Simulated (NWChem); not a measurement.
System: GaH$_{2}$SClF$_{2}$; SMILES of its parts S.[F][Ga]([F])[Cl]

NWChem input:

```
start job
memory heap 200 mb stack 900 mb global 1100 mb
geometry units angstroms noautosym nocenter noautoz
  Ga     0.468281     0.177263    -0.023468
  F      1.350520    -0.077092     1.472148
  F      1.306425    -0.163276    -1.527298
  Cl    -1.052607     1.725319    -0.045668
  S     -0.953292    -1.948281     0.057892
  H     -1.775653    -1.520965     1.040204
  H     -1.799783    -1.579841    -0.927764
end
basis spherical
  * library pcsseg-1
end
dft
  xc xpbe96 cpbe96
  iterations 150
end
property
  shielding 5 1 2 4 5 6
  efieldgrad
end
task dft property
```

NWChem printed, in part:

```
             Northwest Computational Chemistry Package (NWChem) 7.3.0
             --------------------------------------------------------

                             Geometry "geometry" -> ""
                             -------------------------

 Output coordinates in angstroms (scale by  1.889725989 to convert to a.u.)

  No.       Tag          Charge          X              Y              Z
 ---- ---------------- ---------- -------------- -------------- --------------
    1 Ga                  31.0000     0.46828100     0.17726300    -0.02346800
    2 F                    9.0000     1.35052000    -0.07709200     1.47214800
    3 F                    9.0000     1.30642500    -0.16327600    -1.52729800
    4 Cl                  17.0000    -1.05260700     1.72531900    -0.04566800
    5 S                   16.0000    -0.95329200    -1.94828100     0.05789200
    6 H                    1.0000    -1.77565300    -1.52096500     1.04020400
    7 H                    1.0000    -1.79978300    -1.57984100    -0.92776400

 Effective nuclear repulsion energy (a.u.)     581.1003532802

  pbe96 is a nonlocal functional; adding pw91lda local functional.
                              NWChem Property Module
                              ----------------------

  itol2e modified to match energy
  convergence criterion.

                                 NWChem DFT Module
                                 -----------------

 Summary of "ao basis" -> "ao basis" (spherical)
 ------------------------------------------------------------------------------
       Tag                 Description            Shells   Functions and Types
 ---------------- ------------------------------  ------  ---------------------
 Ga                         pcsseg-1                15       41   5s7p3d
 F                          pcsseg-1                 7       17   3s3p1d
 Cl                         pcsseg-1                10       24   4s5p1d
 S                          pcsseg-1                10       24   4s5p1d
 H                          pcsseg-1                 3        5   2s1p

  itol2e modified to match energy
  convergence criterion.

[...]

          -----------------------------------------
          Chemical Shielding Tensors (GIAO, in ppm)
          -----------------------------------------

                                NWChem CPHF Module
                                ------------------

  scftype          =     RHF
  nclosed          =       42
  nopen            =        0
  variables        =     3822
  # of vectors     =        3
  tolerance        = 0.10D-03
  level shift      = 0.00D+00
  max iterations   =       50
  max subspace     =       30

 SCF residual:    2.7949603635428863E-005

Iterative solution of linear equations
  No. of variables     3822
  No. of equations        3
  Maximum subspace       30
        Iterations       50
       Convergence  1.0D-04

   iter   nsub   residual    time
   ----  ------  --------  ---------
     1      3    1.53D-05      75.7

      Atom:    1  Ga
        Diamagnetic
   2642.4874     -0.2158     -0.0308
     -0.2158   2644.4289     -0.1246
     -0.0308     -0.1246   2639.9585

        Paramagnetic
  -1119.3009   -186.6961      6.7820
   -186.6961  -1227.6075      8.4421
      6.7820      8.4421  -1028.5252

        Total Shielding Tensor
   1523.1866   -186.9118      6.7512
   -186.9118   1416.8213      8.3175
      6.7512      8.3175   1611.4333

           isotropic =    1517.1470
          anisotropy =     220.7854

          Principal Components and Axis System
                 1           2           3
             1664.3373   1611.7716   1275.3322

      1         0.7981      0.0135      0.6024
      2        -0.6025      0.0297      0.7976
      3         0.0071      0.9995     -0.0318

      Atom:    2  F
        Diamagnetic
    475.1557     -1.2938     11.5100
     -1.2938    468.7282     -2.3526
     11.5100     -2.3526    485.3188

        Paramagnetic
   -165.1916      8.4516     60.4946
      8.4516   -204.7444    -23.2461
     60.4946    -23.2461   -156.9962

        Total Shielding Tensor
    309.9641      7.1578     72.0046
      7.1578    263.9838    -25.5987
     72.0046    -25.5987    328.3226

           isotropic =     300.7568
          anisotropy =     138.9566

          Principal Components and Axis System
                 1           2           3
              393.3946    277.9608    230.9151

      1         0.6435      0.5003      0.5794
      2        -0.1141      0.8111     -0.5736
      3         0.7569     -0.3030     -0.5790

      Atom:    3  Cl
        Diamagnetic
   1149.2765     -5.5513      0.0815
     -5.5513   1152.1122     -0.1520
      0.0815     -0.1520   1143.9889

        Paramagnetic
   -246.9554    -98.0836      0.6993
    -98.0836   -154.0062     -5.1986
      0.6993     -5.1986   -385.2959

        Total Shielding Tensor
    902.3212   -103.6349      0.7808
   -103.6349    998.1060     -5.3505
      0.7808     -5.3505    758.6930

           isotropic =     886.3734
          anisotropy =     267.1284

          Principal Components and Axis System
                 1           2           3
             1064.4590    836.1115    758.5497

      1        -0.5385      0.8425      0.0155
      2         0.8424      0.5380      0.0290
      3        -0.0161     -0.0287      0.9995

      Atom:    4  S
        Diamagnetic
   1055.5990      3.4092     -0.1224
      3.4092   1058.1649     -0.1633
     -0.1224     -0.1633   1054.0755

        Paramagnetic
   -499.9790     27.6280      1.0877
     27.6280   -445.5623      3.1200
      1.0877      3.1200   -331.8220

[...]
```

Level: PBE/pcSseg-1, GIAO. Structure relaxed at the B3LYP/6-31G* (spherical d) level. NWChem prints the field gradient with the sign opposite to the second derivative of the potential. The output numbers the shielded atoms by their place in the input's list. The printed shielding anisotropy is the first printed principal value minus the mean of the other two.
